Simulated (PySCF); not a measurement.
C2H10O2Si2, SMILES CC([SiH2]O)[SiH2]O. Atoms are numbered in the order given.

```xyz
16

C     -0.1956     0.1894     1.9592
C      0.0309    -0.5165     0.6041
Si     1.2597     0.4440    -0.4622
O      2.7430     0.5990     0.3040
Si    -1.5633    -0.8489    -0.3497
O     -1.9627     0.4566    -1.3240
H      0.7569     0.3808     2.4792
H     -0.8346    -0.4045     2.6326
H     -0.6864     1.1686     1.8243
H      0.4849    -1.5129     0.7772
H      0.7914     1.8420    -0.6437
H      1.4069    -0.2415    -1.7815
H      3.2620    -0.2056     0.4164
H     -1.3887    -1.9864    -1.2894
H     -2.6614    -1.1537     0.6215
H     -2.1359     1.3002    -0.8907
```

Coordinates come from a B3LYP-D3(BJ)/def2-SVP optimisation. This is a generated structure with no PubChem entry under its InChIKey; it may be hypothetical. Other conformers were not sampled.

The numbers are results of PySCF with PBE/def2-TZVP, not measurements.

ESP charges are fitted to the potential on shells at 1.4 to 2.0 van der Waals radii. Atomic charges (e):

```json
[
 {"atom": "C1", "meta-Löwdin": "-0.34", "Mulliken": "-0.36", "IAO": "-0.42", "Löwdin": "-0.33", "ESP fit": "-0.38"},
 {"atom": "C2", "meta-Löwdin": "-0.57", "Mulliken": "-0.23", "IAO": "-0.70", "Löwdin": "-0.48", "ESP fit": "-0.03"},
 {"atom": "Si3", "meta-Löwdin": "0.81", "Mulliken": "0.35", "IAO": "0.96", "Löwdin": "0.15", "ESP fit": "0.38"},
 {"atom": "O4", "meta-Löwdin": "-0.73", "Mulliken": "-0.50", "IAO": "-0.77", "Löwdin": "-0.13", "ESP fit": "-0.60"},
 {"atom": "Si5", "meta-Löwdin": "0.82", "Mulliken": "0.34", "IAO": "0.96", "Löwdin": "0.15", "ESP fit": "0.41"},
 {"atom": "O6", "meta-Löwdin": "-0.73", "Mulliken": "-0.49", "IAO": "-0.77", "Löwdin": "-0.12", "ESP fit": "-0.60"},
 {"atom": "H7", "meta-Löwdin": "0.12", "Mulliken": "0.13", "IAO": "0.15", "Löwdin": "0.13", "ESP fit": "0.11"},
 {"atom": "H8", "meta-Löwdin": "0.12", "Mulliken": "0.13", "IAO": "0.14", "Löwdin": "0.12", "ESP fit": "0.10"},
 {"atom": "H9", "meta-Löwdin": "0.11", "Mulliken": "0.11", "IAO": "0.14", "Löwdin": "0.12", "ESP fit": "0.11"},
 {"atom": "H10", "meta-Löwdin": "0.13", "Mulliken": "0.09", "IAO": "0.16", "Löwdin": "0.17", "ESP fit": "0.04"},
 {"atom": "H11", "meta-Löwdin": "-0.10", "Mulliken": "-0.05", "IAO": "-0.13", "Löwdin": "-0.03", "ESP fit": "-0.06"},
 {"atom": "H12", "meta-Löwdin": "-0.11", "Mulliken": "-0.05", "IAO": "-0.15", "Löwdin": "-0.03", "ESP fit": "-0.10"},
 {"atom": "H13", "meta-Löwdin": "0.34", "Mulliken": "0.30", "IAO": "0.36", "Löwdin": "0.17", "ESP fit": "0.40"},
 {"atom": "H14", "meta-Löwdin": "-0.10", "Mulliken": "-0.04", "IAO": "-0.13", "Löwdin": "-0.03", "ESP fit": "-0.08"},
 {"atom": "H15", "meta-Löwdin": "-0.12", "Mulliken": "-0.05", "IAO": "-0.15", "Löwdin": "-0.04", "ESP fit": "-0.11"},
 {"atom": "H16", "meta-Löwdin": "0.35", "Mulliken": "0.31", "IAO": "0.36", "Löwdin": "0.17", "ESP fit": "0.40"}
]
```

Computed Mayer and Wiberg (Löwdin basis) orders of the bonds:
| bond | Mayer | Wiberg |
|---|---|---|
| C1–C2 | 0.98 | 1.26 |
| C2–Si3 | 0.96 | 1.09 |
| Si3–O4 | 1.19 | 1.67 |
| C2–Si5 | 0.96 | 1.10 |
| Si5–O6 | 1.18 | 1.66 |
| C1–H7 | 0.96 | 0.90 |
| C1–H8 | 0.96 | 0.90 |
| C1–H9 | 0.96 | 0.90 |
| C2–H10 | 0.88 | 0.78 |
| Si3–H11 | 0.93 | 0.92 |
| Si3–H12 | 0.92 | 0.91 |
| O4–H13 | 0.89 | 1.03 |
| Si5–H14 | 0.94 | 0.92 |
| Si5–H15 | 0.92 | 0.91 |
| O6–H16 | 0.88 | 1.02 |
